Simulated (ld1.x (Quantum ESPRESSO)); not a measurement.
**Pt: excitation energies, all-electron against PAW**

```json
{
  "Element": "platinum (Pt)",
  "Generator": "ld1.x (Quantum ESPRESSO) 7.5",
  "Type": "PAW",
  "Functional": "LDA (PZ)",
  "Relativity": "scalar-relativistic",
  "Frozen core": "[Kr] 4d10 4f14",
  "Valence charge": "18",
  "Reference configuration": "5s2 5p6 5d9 6s0.75 6p0.25",
  "Partial waves": "5s (bound): rcut 1.35, rcutus 1.85 bohr; 6s (bound): rcut 1.35, rcutus 1.85 bohr; 5p (bound): rcut 1.60, rcutus 2.05 bohr; 6p (bound): rcut 1.60, rcutus 2.05 bohr; 5d (bound): rcut 1.35, rcutus 1.70 bohr; 5d channel at 0.2 Ry: rcut 1.35, rcutus 1.70 bohr",
  "Local potential": "all-electron potential smoothed inside 2.00 bohr (lloc = -1)",
  "Core correction": "Bessel-smoothed model core inside 1.15 bohr",
  "Augmentation charge": "PSQ, inside the norm-conserving radii"
}
```

Energies are relative to the spin-unpolarised reference configuration 5s2 5p6 5d9 6s0.75 6p0.25; without spin polarisation the order of configurations can differ from experiment. Not all tests gave a result: test run stopped at test 4 of 9 (negative rho). The frozen-core shift is the all-electron ΔE with the core orbitals held at their reference shape minus the fully relaxed ΔE.

Its overlap operator is not positive definite in a basis up to 400 Ry (lowest eigenvalue s -0.37), so the file is unfit for use: the generalised eigenproblem breaks down once the basis is large enough, and its test numbers describe a broken file.

```csv
valence configuration,charge,ΔE all-electron (eV),error AE − PS (meV),frozen-core shift (meV)
5s2 5p6 5d9 6s1 6p0,0,-1.258,+0.6,-0.4
5s2 5p6 5d9 6s0 6p0,+1,8.287,-3.0,+3.3
5s2 5p6 5d8 6s0 6p0,+2,28.546,+1.0,+3.6
```

A variational frozen-core shift is positive and of second order in the change. This column holds negative values, so the frozen-core run of ld1.x carries numerical noise or an error of first order here, and the column gives no more than the rough size of the effect.

The ghost test of this file was not conclusive.

Time and hardware: the calculation behind this took 2.9 s (wall time) on one thread (processor not recorded).
